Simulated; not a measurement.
A set of 12 reactions (ligand exchange), with CCSD(T)/CBS values in kJ/mol:

| reaction | ΔE |
| --- | --- |
| `[AlH2][N]([SiH3])[SiH3]` + `OB(O)O` → `OB(O)O[SiH3]` + `[AlH2][NH][SiH3]` | -35.0 |
| `C[O][Mg][Br]` + H–F → `[F][Mg][Br]` + CH₃OH | -53.9 |
| `C[Si@H](O)O[Si@@H](O)F` + HBr → `C[SiH](O)Br` + `O[SiH](O)F` | 27.9 |
| `FC[SiH]([SiH3])Cl` + H–F → `FC[SiH](F)Cl` + SiH₄ | -140.1 |
| `BC(O)[SiH2]C` + `S[SiH2]Cl` → `C[SiH2]S[SiH2]Cl` + `BCO` | -64.1 |
| `OB1CS1` + H–F → `FB1CS1` + H₂O | -3.1 |
| `BrB1C[SiH2]1` + HCl → `ClB1C[SiH2]1` + HBr | -2.0 |
| `[OH][In]([Cl])[Br]` + HBr → `[Cl][In]([Br])[Br]` + H₂O | -105.1 |
| `NB[SiH2]Cl` + `N[SiH2]N` → `N[SiH2]N[SiH2]Cl` + `BN` | -90.4 |
| `NB[SiH2]Cl` + `CCN` → `CCNBN` + `[SiH3]Cl` | -109.3 |
| `C[SiH](F)CCl` + HCl → `C[SiH](Cl)CCl` + H–F | 33.1 |
| `O[SiH2]S` + CH₃SH → `CS[SiH2]S` + H₂O | 29.9 |

Calculated with an electronic-structure code (gas phase, PBE0-D4/def2-TZVP geometries, no zero-point term in ΔE). CCSD(T)/CBS adds triple-zeta CCSD(T) − MP2 to the extrapolated MP2 energy (def2 sets, frozen cores). This one scheme is used for every species. DFT in def2-TZVPP. B3LYP here is the variant with VWN-RPA as its local correlation; programs differ in this. def2 core potentials past Kr. For Br, In, Mg outer-core shells are correlated without core-valence functions, which leaves a few kJ/mol of doubt a bond. Scalar relativity is left out up to krypton. Each species was taken in one conformer, which may not be the lowest. Close contacts that the SMILES don't draw, and that count in the energies: O···B 1.68 Å in `BCO`.

**Question.** Give the mean, mean absolute and largest difference (level minus CCSD(T)/CBS, kJ/mol) for: r2SCAN-D4, PBE0-D4, ωB97X-V, ωB97M-V, B2PLYP, PBE, r2SCAN, B3LYP, CCSD/def2-TZVPP, CCSD(T)/def2-TZVPP, HF/def2-QZVPP, MP2/def2-QZVPP, SCS-MP2/def2-QZVPP, MP2/CBS(def2). (An estimate is asked.)

**Answer.** The program gave:
```tsv
level	mean	mean absolute	largest
r2SCAN-D4	-0.5	3.0	-6.8
PBE0-D4	0.3	5.4	13.7
ωB97X-V	0.0	3.7	-8.3
ωB97M-V	-1.4	3.8	-9.6
B2PLYP	-0.7	5.6	-12.8
PBE	1.8	7.2	18.9
r2SCAN	-0.5	3.9	-7.4
B3LYP	-0.1	8.3	15.2
CCSD/def2-TZVPP	1.1	3.8	10.0
CCSD(T)/def2-TZVPP	1.3	2.3	5.8
HF/def2-QZVPP	-4.0	15.5	-35.4
MP2/def2-QZVPP	-2.8	3.9	-8.4
SCS-MP2/def2-QZVPP	-2.0	3.9	-12.2
MP2/CBS(def2)	-3.3	4.7	-8.9
```

The largest T1 diagnostic in the set is 0.014, for `FB1CS1` (customary mark 0.02).

CCSD(T)/CBS is a level of theory with its own doubt, and the functionals carry their triple-zeta basis error, so these figures describe this set and don't rank the functionals.

Wall-clock times of runs on species here (2 to 14 atoms): PBE0-D4/def2-TZVPP single point (39 runs), 0.15 to 10 s each on 2 to 4 threads, plus one NVIDIA H100 GPU for one of the runs; wB97X-V/def2-TZVPP single point (39 runs), 0.4 to 13 s each on 2 to 4 threads, plus one NVIDIA H100 GPU for one of the runs; MP2/def2-QZVPP single point (26 runs), 4.4 to 39 s each on 2 to 4 threads, plus one NVIDIA H100 GPU for one of the runs; PBE0-D4/def2-TZVP vibrational analysis (29 runs), 0.8 s to 2.7 min each on 2 to 4 threads. They ran on various AMD EPYC, Arm Neoverse and Intel Xeon processors (where recorded). Some hosts and some GPUs were shared with other jobs. The program was a development build.
